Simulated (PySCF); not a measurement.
Choosing a molecule for a target property.

Species are written as SMILES; each is one conformer at its optimised geometry, gas phase, non-relativistic unless stated. Electronic properties by PySCF.

The conformers computed, where there is a choice (atom-mapped SMILES and torsion angles):
- `[CH:1]#[C:2][C:3](=[O:4])[OH:5]`: H–O5–C3–C2 180°
- `[OH:1][SiH:2]1[NH:3][SiH2:4][NH:5]1`: H–O1–Si2–N3 48°
- `[CH3:1][c:2]1[cH:3][c:4]([CH2:5][F:6])[n:7][o:8]1`: C3–C4–C5–F6 -24°
- `[N:1]#[C:2]/[CH:3]=[CH:4]/[SiH2:5][OH:6]`: C3–C4–Si5–O6 8°, H–O6–Si5–C4 65°

**Question.** Wanted: lowest triplet excitation (Tamm–Dancoff) between 3 eV and 4.4 eV (TDA CAM-B3LYP/def2-SVPD) and electronic spatial extent ⟨r²⟩ about the centre of nuclear charge below 960 bohr² (CAM-B3LYP/def2-SVPD), at GFN2-xTB geometries. Which candidate meets both?
A. `ClC=C(Cl)Cl`
B. `CC1=CC(CF)=NO1`
C. `N#C/C=C/[SiH2]O`
D. `N1[SiH2]N[SiH]1O`
E. `C#CC(=O)O`
F. `Clc1pcpcp1`

**Answer.** A. Computed values:
| species | lowest triplet excitation (Tamm–Dancoff) | electronic spatial extent ⟨r²⟩ about the centre of nuclear charge |
| --- | --- | --- |
| Clc1pcpcp1 | 2.51 eV | 1464 bohr² |
| N#C/C=C/[SiH2]O | 3.62 eV | 1010 bohr² |
| ClC=C(Cl)Cl | 3.74 eV | 908 bohr² |
| CC1=CC(CF)=NO1 | 4.21 eV | 1049 bohr² |
| C#CC(=O)O | 4.55 eV | 376 bohr² |
| N1[SiH2]N[SiH]1O | 5.71 eV | 632 bohr² |

**Question.** Wanted: dipole moment between 1.4 D and 1.7 D (CAM-B3LYP/def2-SVPD) and smallest rotational constant below 0.9 GHz (GFN2-xTB), at GFN2-xTB geometries. Which candidate meets both?
A. `C(c1noc(C)c1)F`
B. `[SiH2]1N[SiH](N1)O`
C. `Clc1pcpcp1`
D. `C#CC(=O)O`
E. `ClC=C(Cl)Cl`

**Answer.** C. Computed values:
```csv
species,dipole moment,smallest rotational constant
ClC=C(Cl)Cl,0.94 D,1.111 GHz
[SiH2]1N[SiH](N1)O,1.16 D,2.064 GHz
Clc1pcpcp1,1.54 D,0.690 GHz
C#CC(=O)O,1.84 D,3.111 GHz
C(c1noc(C)c1)F,2.34 D,1.057 GHz
```

**Question.** Wanted: static isotropic polarisability above 70 au (CAM-B3LYP/def2-SVPD) and lowest singlet excitation above 4 eV (TDDFT CAM-B3LYP/def2-SVPD), at GFN2-xTB geometries. Which candidate meets both?
A. `C#CC(=O)O`
B. `N#C/C=C/[SiH2]O`
C. `C=C(F)C`
D. `c1pc(pcp1)Cl`
E. `ClC=C(Cl)Cl`

**Answer.** B. Computed values:
```
        species  static isotropic polarisability  lowest singlet excitation
        C=C(F)C                          39.1 au                    7.04 eV
      C#CC(=O)O                          41.7 au                    4.97 eV
    ClC=C(Cl)Cl                          67.2 au                    5.92 eV
N#C/C=C/[SiH2]O                          70.9 au                    6.05 eV
   c1pc(pcp1)Cl                         122.9 au                    3.64 eV
```

**Question.** Wanted: HOMO energy below -9 eV (CAM-B3LYP/def2-SVPD) and HOMO–LUMO gap below 9.4 eV (CAM-B3LYP/def2-SVPD), at GFN2-xTB geometries. Which candidate meets both?
A. `C(Cl)=C(Cl)Cl`
B. `O[SiH]1N[SiH2]N1`
C. `C(/[SiH2]O)=C\C#N`
D. `C#CC(=O)O`

**Answer.** C. Computed values:
| species | HOMO energy | HOMO–LUMO gap |
| --- | --- | --- |
| C#CC(=O)O | -9.99 eV | 9.48 eV |
| C(/[SiH2]O)=C\C#N | -9.69 eV | 8.79 eV |
| C(Cl)=C(Cl)Cl | -8.78 eV | 8.92 eV |
| O[SiH]1N[SiH2]N1 | -8.51 eV | 9.37 eV |

Time and hardware: 7 timed runs behind this (TDDFT CAM-B3LYP/def2-SVPD; inputs of 6 to 14 atoms) took 8.5 to 82 s of wall time each (median 31 s), on one thread of various Arm Neoverse and Intel Xeon processors (where recorded). Some hosts were shared with other jobs, which can slow a run.
